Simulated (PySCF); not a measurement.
Point-charge models of `C[C@H]1[SiH2]C=C1C#CC(N)=O` against its computed dipole.

Coordinates (GFN2-xTB, Å) and charges (e) from the PBE0/pcSseg-1 density (PySCF):

| atom | x | y | z | Mulliken | IAO | Hirshfeld | ESP-fitted |
| --- | --- | --- | --- | --- | --- | --- | --- |
| C1 | -1.845 | -1.523 | -0.113 | -0.2083 | -0.4159 | -0.1219 | -0.3403 |
| C2 | -1.804 | -0.027 | 0.155 | -0.4861 | -0.3500 | -0.1025 | +0.0080 |
| Si3 | -2.570 | 0.656 | 1.800 | +0.6921 | +0.7352 | +0.3468 | +0.4213 |
| C4 | -0.718 | 1.012 | 1.872 | -0.2797 | -0.4020 | -0.1304 | -0.3510 |
| C5 | -0.460 | 0.458 | 0.669 | -0.2709 | +0.0069 | +0.0152 | -0.0494 |
| C6 | 0.747 | 0.311 | -0.019 | +0.4660 | -0.0079 | -0.0186 | +0.1614 |
| C7 | 1.784 | 0.179 | -0.627 | -0.2322 | -0.0981 | -0.0505 | -0.4250 |
| C8 | 2.968 | -0.026 | -1.423 | +0.2935 | +0.4339 | +0.1731 | +0.9239 |
| N9 | 4.090 | 0.492 | -0.858 | -0.3924 | -0.5022 | -0.1685 | -0.9771 |
| O10 | 2.965 | -0.601 | -2.490 | -0.3991 | -0.4712 | -0.2867 | -0.5620 |
| H11 | -1.145 | -1.790 | -0.905 | +0.1360 | +0.1486 | +0.0405 | +0.1151 |
| H12 | -2.843 | -1.829 | -0.420 | +0.1193 | +0.1432 | +0.0424 | +0.0843 |
| H13 | -1.573 | -2.080 | 0.782 | +0.1078 | +0.1362 | +0.0363 | +0.0999 |
| H14 | -2.088 | 0.504 | -0.757 | +0.1447 | +0.1441 | +0.0367 | +0.0549 |
| H15 | -3.084 | -0.354 | 2.721 | -0.0780 | -0.1156 | -0.0689 | -0.0794 |
| H16 | -3.469 | 1.800 | 1.672 | -0.0787 | -0.1151 | -0.0706 | -0.1004 |
| H17 | -0.002 | 1.471 | 2.534 | +0.0641 | +0.1532 | +0.0428 | +0.1695 |
| H18 | 4.071 | 0.960 | 0.030 | +0.2051 | +0.2874 | +0.1401 | +0.4297 |
| H19 | 4.966 | 0.396 | -1.345 | +0.1971 | +0.2894 | +0.1446 | +0.4165 |

Problem. Form Σ q r in debye for every column and set it beside the full dipole.

Solution. The full density gives (0.09, 1.74, 3.32) D, 3.75 D in size; dipole vectors point from the negative to the positive end.

```tsv
scheme	μx	μy	μz	size (D)	share of the full size (%)	angle to the full dipole (°)
Mulliken	-3.92	0.78	4.32	5.88	157	46
IAO	-1.34	2.10	4.42	5.07	135	17
Hirshfeld	-0.38	1.47	2.84	3.22	86	8
ESP-fitted	0.06	1.72	3.31	3.73	100	0
```

Problem. Which set comes closest?

Solution. Length of the difference vector: ESP-fitted 0.03 D, Hirshfeld 0.73 D, IAO 1.85 D, Mulliken 4.24 D. Closest: ESP-fitted. 

Problem. What is left for the Hirshfeld atoms' own dipoles?

Solution. The Hirshfeld atoms' densities add up to the full density, so μ = Σ q r + Σ (atomic dipoles). The atomic dipoles sum to (0.09, 1.74, 3.32) − (-0.38, 1.47, 2.84) = (0.47, 0.27, 0.48) D, 0.73 D in size.

Problem. With the origin at the mean of the coordinates, (-0.001, 0.000, 0.173) Å, which are the largest single terms, by size, of the Mulliken dipole along the direction of the full one?

Solution. Si3 +5.58, O10 +4.91, C4 -2.63, C8 -1.90, H11 -1.18 D; all 19 atoms together +4.09 D. The single terms depend on the origin, their sum doesn't.

Problem. Give the size of the full dipole in other units.

Solution. 3.75 D = 1.474 au = 0.780 e·Å = 12.49 × 10⁻³⁰ C·m.

The structure is a single GFN2-xTB conformer in the gas phase; no vibrational or solvent corrections.

Conformer computed: `[CH3:1][C@H:2]1[SiH2:3][CH:4]=[C:5]1[C:6]#[C:7][C:8]([NH2:9])=[O:10]`: H–N9–C8–C7 0°, H–N9–C8–C7 180°.

Cost: the PBE0/pcSseg-1 NMR shielding run behind this (19 atoms in its input) needed 75 s of wall time on one thread of Arm Neoverse N1, with a peak memory of 1 GiB. The host was shared, so the time is rough.
